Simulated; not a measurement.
Problem. The mean radii <r> (bohr) of the occupied orbitals of an atom or ion are listed with their occupations. All-electron calculation, scalar-relativistic Kohn-Sham, BLYP, spin-polarised, spherical densities, finite nucleus; Fermi nuclear charge, rms radius of each element as measured or else 0.836 A^(1/3) + 0.57 fm. Program: a radial shooting solver on a logarithmic mesh with Libxc functionals.

| orbital | occ. | <r> |
|---|---|---|
| 1s up | 1 | 0.01554 |
| 1s down | 1 | 0.01554 |
| 2s up | 1 | 0.06506 |
| 2s down | 1 | 0.06501 |
| 2p up | 3 | 0.05928 |
| 2p down | 3 | 0.05922 |
| 3s up | 1 | 0.1612 |
| 3s down | 1 | 0.1614 |
| 3p up | 3 | 0.1613 |
| 3p down | 3 | 0.1616 |
| 3d up | 4 | 0.1440 |

Name the element and its charge. Open shells, if any, are filled with parallel spins first.

Solution. Z = 84, polonium, charge +62: Po62+ in [Ar] 3d4. The 1s radius gives Z: for a bare nucleus <r> = (2 gamma + 1)/(2Z) with gamma = sqrt(1 - (Z/c)^2), 0.01536 bohr for Z = 84, and screening makes it slightly larger (0.01554 here). The occupations add up to 22, and the charge is Z minus that.

The calculation behind this took 0.13 s on one thread (processor not recorded).
